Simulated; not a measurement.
`BB(C)[SiH2]F` + `BCCl` → `BB(C)Cl` + `BC[SiH2]F`  (redistribution)

Program: an electronic-structure code. Geometries: PBE0-D4/def2-TZVP. ΔE: electronic, gas phase. CCSD(T)/CBS adds triple-zeta CCSD(T) − MP2 to the extrapolated MP2 energy (def2 sets, frozen cores). DFT in def2-TZVPP. B3LYP here is the variant with VWN-RPA as its local correlation; programs differ in this. Each species was taken in one conformer, which may not be the lowest.

Problem. Is it downhill or uphill in electronic energy at CCSD(T)/CBS, and by how much? (Best estimate.)

Solution. The program gave: Downhill: ΔE = -2.07 eV.

Problem. What do these levels give: r2SCAN-D4, PBE0-D4, B3LYP-D4, ωB97M-V, B2PLYP, HF/def2-TZVPP, MP2/def2-TZVPP, CCSD/def2-TZVPP, MP2/def2-QZVPP, SCS-MP2/def2-QZVPP, MP2/CBS(def2), CCSD/CBS(def2)? (Best estimate.)

Solution. Computed: r2SCAN-D4 -2.00, PBE0-D4 -1.95, B3LYP-D4 -1.95, ωB97M-V -2.05, B2PLYP -2.05, HF/def2-TZVPP -2.11, MP2/def2-TZVPP -2.20, CCSD/def2-TZVPP -2.08, MP2/def2-QZVPP -2.20, SCS-MP2/def2-QZVPP -2.14, MP2/CBS(def2) -2.19, CCSD/CBS(def2) -2.07 eV.

Largest T1 diagnostic among the species: 0.013.

From PBE to PBE0 (25 % exact exchange), in def2-TZVPP and without D4, ΔE moves by −0.09 eV.

Wall times of runs on species here (7 to 12 atoms): PBE0-D4/def2-TZVPP single point (4 runs), 1.8 to 3.3 s each on 2 to 4 threads; PBE0-D4/def2-TZVP vibrational analysis (3 runs), 53 s to 2.2 min each on 2 threads. They ran on Arm Neoverse V1 or Arm Neoverse V2. The hosts were shared, so the times are rough. The program was a development build.
